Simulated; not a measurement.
Starting geometry of a relaxation: [H6NSi2]+, multiplicity 3.

```xyz
9

Si     1.7129    -0.3576    -0.3176
N      0.3143     0.3849     0.2947
Si    -1.5058     0.0955     0.1168
H      1.4762    -1.5591    -1.1075
H      2.9426     0.1266     0.0587
H      0.4581     1.2253     0.8771
H     -1.7337    -0.9869     0.9678
H     -1.6077    -0.2827    -1.3357
H     -2.0569     1.3541     0.4459
```
Charge +1, spin multiplicity 3.

Calculation: PBE0/def2-TZVP, unrestricted.

After 28 energy evaluations the energy has fallen by 35.0 kcal/mol and the intended bonds are there. The end point (Cs): minimum.

Final geometry:
```xyz
9

Si     1.6437    -0.4056    -0.7363
N      0.2490     0.0333     0.3471
Si    -1.5168     0.2289    -0.0349
H      2.1651    -1.6441    -0.0896
H      2.5427     0.7744    -0.5833
H      0.4945     0.1956     1.3291
H     -2.1521    -0.7683     0.8599
H     -1.6393    -0.0392    -1.4767
H     -1.7868     1.6250     0.3849
```

At this level the state lies 61.0 kcal/mol above the end found at multiplicity 1. At the end point <S²> = 2.01. Bonds are judged by distance (1.2 times the sum of covalent radii, 1.32 for bridging hydrogen, 1.5 where pieces are held stiffly; atoms across a flat four-ring of two O, N, S or halogen bridges, and doubly bridged s-block atoms, are not joined).
